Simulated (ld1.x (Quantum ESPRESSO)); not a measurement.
Th (Z = 90) PAW: all-electron and pseudo phase curves

* Element: Th (Z = 90)
* Generator: ld1.x (Quantum ESPRESSO) 7.5
* Type: PAW
* Functional: PBEsol
* Relativity: scalar-relativistic
* Frozen core: [Xe] 4f14 5d10
* Valence charge: 12
* Reference configuration: 5f0 6s2 6p6 6d2 7s2 7p0
* Partial waves: 6s (bound): rcut 1.95, rcutus 2.10 bohr; 7s (bound): rcut 1.95, rcutus 2.10 bohr; 6p (bound): rcut 2.40, rcutus 2.50 bohr; 7p (bound, empty): rcut 2.40, rcutus 2.50 bohr; 6d (bound): rcut 3.60, rcutus 4.55 bohr; 6d channel at 3.35 Ry: rcut 3.60, rcutus 4.55 bohr; 5f (bound, empty): rcut 1.25, rcutus 1.65 bohr; 5f channel at 0.1 Ry: rcut 1.25, rcutus 1.65 bohr
* Local potential: all-electron potential smoothed inside 1.90 bohr (lloc = -1)
* Core correction: Bessel-smoothed model core inside 1.35 bohr
* Augmentation charge: PSQ, radius 1.45 bohr

The phase is arctan(r·u′/u) with u = r·R(r), unwrapped; energies in Ry, scanned from -5 to 5 Ry. A pole is an energy at which the radial function vanishes at the test radius. The pseudo phase is shifted by a multiple of π to meet the all-electron one at the reference energy, and phase errors are pseudo minus all-electron; the curves can meet again beyond the range given. Levels narrower than the energy grid can be missing from the lists of poles.

For each channel, where are the poles, and over which energies does the pseudopotential scatter like the atom?

| channel | radius (bohr) | reference energy (Ry) | poles, all-electron | poles, pseudo | unbroken range about the reference energy with phases within 0.05 rad | phase error 1 Ry above the reference energy (rad) |
| --- | --- | --- | --- | --- | --- | --- |
| s | 4.92 | -0.33 | -0.01, 2.42 | -0.01, 0.96, 2.48 | below 0.7 | -0.021 |
| p | 4.92 | -0.09 | 0.62, 3.31 | 0.62, 3.33 | below 4.7 | +0.000 |
| d | 4.92 | -0.23 | -0.12, 1.72, 4.71 | -0.12, 1.30, 3.67 | below 0.1 | -0.645 |
| f | 4.92 | -0.28 | -0.27, 1.27, 3.52 | -0.27, 1.27, 3.52 | below 4.8 | -0.000 |

Phases in the d channel:

```json
{"E (Ry)": "-5.00", "all-electron": "1.479", "pseudo": "1.479"}
{"E (Ry)": "-4.74", "all-electron": "1.476", "pseudo": "1.477"}
{"E (Ry)": "-4.48", "all-electron": "1.474", "pseudo": "1.474"}
{"E (Ry)": "-4.22", "all-electron": "1.471", "pseudo": "1.471"}
{"E (Ry)": "-3.96", "all-electron": "1.467", "pseudo": "1.468"}
{"E (Ry)": "-3.70", "all-electron": "1.464", "pseudo": "1.464"}
{"E (Ry)": "-3.44", "all-electron": "1.460", "pseudo": "1.460"}
{"E (Ry)": "-3.18", "all-electron": "1.455", "pseudo": "1.455"}
{"E (Ry)": "-2.92", "all-electron": "1.450", "pseudo": "1.450"}
{"E (Ry)": "-2.66", "all-electron": "1.444", "pseudo": "1.444"}
{"E (Ry)": "-2.40", "all-electron": "1.437", "pseudo": "1.437"}
{"E (Ry)": "-2.14", "all-electron": "1.428", "pseudo": "1.428"}
{"E (Ry)": "-1.88", "all-electron": "1.418", "pseudo": "1.418"}
{"E (Ry)": "-1.62", "all-electron": "1.405", "pseudo": "1.404"}
{"E (Ry)": "-1.36", "all-electron": "1.388", "pseudo": "1.387"}
{"E (Ry)": "-1.10", "all-electron": "1.363", "pseudo": "1.361"}
{"E (Ry)": "-0.84", "all-electron": "1.324", "pseudo": "1.319"}
{"E (Ry)": "-0.58", "all-electron": "1.236", "pseudo": "1.227"}
{"E (Ry)": "-0.32", "all-electron": "0.506", "pseudo": "0.470"}
{"E (Ry)": "-0.06", "all-electron": "-1.645", "pseudo": "-1.666"}
{"E (Ry)": "0.20", "all-electron": "-1.845", "pseudo": "-1.952"}
{"E (Ry)": "0.46", "all-electron": "-2.155", "pseudo": "-3.134"}
{"E (Ry)": "0.72", "all-electron": "-3.516", "pseudo": "-4.412"}
{"E (Ry)": "0.98", "all-electron": "-4.384", "pseudo": "-4.616"}
{"E (Ry)": "1.24", "all-electron": "-4.579", "pseudo": "-4.699"}
{"E (Ry)": "1.50", "all-electron": "-4.665", "pseudo": "-4.752"}
{"E (Ry)": "1.76", "all-electron": "-4.721", "pseudo": "-4.796"}
{"E (Ry)": "2.02", "all-electron": "-4.768", "pseudo": "-4.844"}
{"E (Ry)": "2.28", "all-electron": "-4.821", "pseudo": "-4.907"}
{"E (Ry)": "2.54", "all-electron": "-4.899", "pseudo": "-5.018"}
{"E (Ry)": "2.80", "all-electron": "-5.084", "pseudo": "-5.308"}
{"E (Ry)": "3.06", "all-electron": "-6.114", "pseudo": "-6.525"}
{"E (Ry)": "3.32", "all-electron": "-7.447", "pseudo": "-7.448"}
{"E (Ry)": "3.58", "all-electron": "-7.667", "pseudo": "-7.720"}
{"E (Ry)": "3.84", "all-electron": "-7.748", "pseudo": "-10.534"}
{"E (Ry)": "4.10", "all-electron": "-7.792", "pseudo": "-10.831"}
{"E (Ry)": "4.36", "all-electron": "-7.822", "pseudo": "-10.890"}
{"E (Ry)": "4.62", "all-electron": "-7.846", "pseudo": "-10.923"}
{"E (Ry)": "4.88", "all-electron": "-7.867", "pseudo": "-10.947"}
```

Time and hardware: the run behind this took 2.5 s of wall time on one thread (processor not recorded).
